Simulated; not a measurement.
Correlation energies from several functionals, in hartree. Species: Kr [Kr]; Lr2+ [Rn] 5f14 7s1; La16+ [Kr] 4d5. All-electron calculation, non-relativistic Kohn-Sham, PBE, spin-polarised, spherical densities, point nucleus. Program: a radial shooting solver on a logarithmic mesh with Libxc functionals. Every spin shell is full or empty, so the densities are truly spherical. Functionals are evaluated on that one density, not self-consistently.

| functional | Kr | Lr2+ | La16+ |
|---|---|---|---|
| PW92 | -3.2686 | -11.006 | -4.4166 |
| VWN5 | -3.2833 | -11.049 | -4.4354 |
| PZ | -3.2668 | -11.020 | -4.4109 |
| PBE | -1.7639 | -6.6309 | -2.3251 |
| PBEsol | -2.0139 | -7.3770 | -2.6438 |
| PW91 | -1.9113 | -7.0922 | -2.5509 |
| AM05 | -3.0206 | -10.431 | -4.1209 |
| revTPSS | -1.7946 | -6.6707 | -2.3496 |
| SCAN | -1.7592 | -6.6987 | -2.3061 |
| r2SCAN | -1.7733 | -6.7019 | -2.3223 |
| Tao-Mo | -1.6852 | -6.5138 | -2.2485 |

Cost: 3 timed runs behind this needed 0.25 to 0.46 s of wall time each, on one thread (processor not recorded).
